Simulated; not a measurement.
Reactions of CH6AlBrSi, SMILES `[CH3][Al]([SiH3])[Br]`.

Program: an electronic-structure code. Geometries: PBE0-D4/def2-TZVP. ΔE: electronic, gas phase. CBS: MP2 limit from def2 TZ/QZ plus the TZ coupled-cluster correction, frozen cores. This one scheme is used for every species, atoms too. Functionals use def2-TZVPP. Open shells (•) are unrestricted, without spin–orbit coupling. Spin–orbit coupling would lower the free atoms: a little for Al, C, Si; clearly for Br. Elements past krypton have def2 core potentials. For Br, Ga, Sn outer-core shells are correlated without core-valence functions, so the limit isn't a true one: a few kJ/mol of doubt a bond, and 10 to 20 or more in all where bonds break to atoms. Scalar relativity is left out up to krypton. One conformer a species, not always the lowest.

```tsv
reaction	r2SCAN-D4 (eV)
`[CH3][Al]([SiH3])[Br]` + `C[C](=O)[GaH2]` → `[CH3][Al]([GaH2])[Br]` + `CC(=O)[SiH3]`	-0.09
`[CH3][Al]([SiH3])[Br]` + `O[SiH2]PO` → `OP[SiH2][SiH3]` + `[CH3][Al]([OH])[Br]`	-0.60
`[CH3][Al]([SiH3])[Br]` + CH₃NH₂ → `C[NH][Al]([CH3])[SiH3]` + HBr	0.78
`[CH3][Al]([SiH3])[Br]` → `[SiH3][AlH][Br]` + `[CH2]` (triplet)	4.83
`[CH3][Al]([SiH3])[Br]` + `C[NH][SnH2][OH]` → `[CH3][Al]([OH])[Br]` + `C[NH][SnH2][SiH3]`	-1.41
`[CH3][Al]([SiH3])[Br]` + `O[SiH3]` → `[CH3][Al]([SiH3])[O][SiH3]` + HBr	0.08
`[CH3][Al]([SiH3])[Br]` + `BrCCBr` → `[CH3][Al]([Br])[Br]` + `[SiH3]CCBr`	-2.09
`[CH3][Al]([SiH3])[Br]` → Al• + Br• + C• + 6 H• + Si•	32.82
`[CH3][Al]([SiH3])[Br]` + `N=CCCl` → `[SiH3][AlH][Br]` + `CC(=N)CCl`	0.32
`[CH3][Al]([SiH3])[Br]` + `OB[CH2][AlH2]` → `[CH3][Al]([AlH2])[SiH3]` + `OBCBr`	2.65
```

Problem. Give the CCSD(T)/CBS values in the same order. (An estimate is asked.)

Solution. The calculation gave: -0.14, -0.56, 0.79, 5.03, -1.37, 0.09, -2.10, 32.79, 0.29, 2.61 eV.

Largest T1 diagnostic: 0.018, for Al•.

Wall times of runs on species here (2 to 15 atoms): PBE0-D4/def2-TZVPP single point (24 runs), 0.5 to 6 s each on 2 to 4 threads; PBE0-D4/def2-TZVP vibrational analysis (16 runs), 1.9 s to 2.6 min each on 2 to 4 threads, plus one NVIDIA H100 GPU for one of the runs. They ran on various AMD EPYC, Arm Neoverse and Intel Xeon processors (where recorded). Some hosts and some GPUs were shared with other jobs. The program was a development build.
